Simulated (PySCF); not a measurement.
Simulated absorption spectrum

C₇H₇N.
SMILES: `C(C#CC#CC)/C=N/[H]`

The calculation used PySCF 2.14.0, density-fitted response routines, TDDFT CAM-B3LYP/def2-SVPD, vertical, gas phase, core orbitals frozen in the response. Geometry: GFN2-xTB, one conformer, isolated molecule. Torsions of this conformer, `[H]/[N:8]=[CH:7]/[CH2:6][C:5]#[C:4][C:3]#[C:2][CH3:1]`: C5–C6–C7–N8 -129°.

Each state is given a Gaussian of 0.25 eV full width at half maximum, with ε(max) = 2.175×10⁸ f / Δν̃ (Δν̃ the width in cm⁻¹). The width is an assumption, not a result. The curve ends short of the highest state used, and states not computed would add to its high-energy end.

| E (eV) | ε (L mol⁻¹ cm⁻¹) |
| --- | --- |
| 4.36 | 0 |
| 4.42 | 0 |
| 4.47 | 1 |
| 4.52 | 2 |
| 4.57 | 5 |
| 4.62 | 11 |
| 4.67 | 21 |
| 4.72 | 42 |
| 4.77 | 81 |
| 4.82 | 146 |
| 4.87 | 228 |
| 4.92 | 296 |
| 4.97 | 319 |
| 5.02 | 300 |
| 5.07 | 289 |
| 5.12 | 351 |
| 5.17 | 509 |
| 5.22 | 701 |
| 5.27 | 812 |
| 5.32 | 764 |
| 5.38 | 532 |
| 5.43 | 309 |
| 5.48 | 143 |
| 5.53 | 53 |
| 5.58 | 16 |
| 5.63 | 4 |
| 5.68 | 1 |
| 5.73 | 0 |
| 5.78 | 0 |
| 5.83 | 0 |
| 5.88 | 0 |
| 5.93 | 0 |
| 5.98 | 0 |
| 6.03 | 0 |
| 6.08 | 0 |
| 6.13 | 3 |

Question: Locate the maxima and give the states behind the curve.

Answer: 250 nm (4.97 eV), ε about 320, made up of S2 (78%) and S3 (18%); 235 nm (5.28 eV), ε about 820, made up of S4 (100%) (ε in L mol⁻¹ cm⁻¹; maxima over ε = 5, shares over 10%). At its high-energy end, 6.13 eV, the curve is still rising (ε about 2.8, from S5 and S6). The states used: S1 4.74 eV (f 0.0001); S2 4.95 eV (f 0.0023); S3 4.99 eV (f 0.0006); S4 5.28 eV (f 0.0075); S5 6.52 eV (f 0.0041); S6 6.56 eV (f 0.073); S7 6.73 eV (f 0.066); S8 6.73 eV (f 0.082).

Question: What would ε be at 5.28 eV, the highest of these maxima, with half the width (0.125 eV)?

Answer: About 1630 L mol⁻¹ cm⁻¹ against 817, a factor of about 1.99; a lone state at its own centre would give exactly 2.

Question: Coming from long wavelengths, where does ε first pass 100 L mol⁻¹ cm⁻¹?

Answer: At about 259 nm (4.79 eV), 0.05 eV above S1.

Question: On this curve, what absorbance would a 10⁻³ mol/L sample give at 254 nm over a 1 cm path?

Answer: 254 nm is 4.881 eV, where ε is about 250 L mol⁻¹ cm⁻¹, so A = ε c l ≈ 0.25 (Beer–Lambert, with the gas-phase spectrum and the assumed width).

On an Intel Xeon at 2.50 GHz with one thread, shared host with 64 logical CPUs at a one-minute load of 58, this took 2.1 min of wall time (with the writing of density and orbital grids) and 0.99 GiB of memory at its peak.
